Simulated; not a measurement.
Trial structure: [MgH2(CH3)]−, start shape: trigonal planar.

```xyz
7

Mg     0.5754     0.9966     0.0000
H      2.2963     0.9966     0.0000
H     -0.2851     2.4870     0.0000
C     -0.5102    -0.8837     0.0000
H     -0.6921    -1.1988    -1.0275
H      0.0785    -1.6437     0.5137
H     -1.4627    -0.7539     0.5137
```
Charge -1, spin multiplicity 1.

**Question.** Where does a relaxation with PBE-D3(BJ)/def2-TZVPD, restricted take it?

**Answer.** After 6 energy evaluations the energy has fallen by 10.05 kJ/mol and the intended bonds are there, in a shape that is trigonal planar. The end point (Cs): very flat minimum (lowest mode 4 cm⁻¹; its symmetry is not resolved).

Final distances Mg1–H2 1.823 Å, Mg1–H3 1.823 Å, Mg1–C4 2.187 Å; angles at Mg1 120, 120, 120°.

Bonds are judged by distance (1.2 times the sum of covalent radii, 1.32 for bridging hydrogen, 1.5 where pieces are held stiffly; atoms across a flat four-ring of two O, N, S or halogen bridges, and doubly bridged s-block atoms, are not joined).
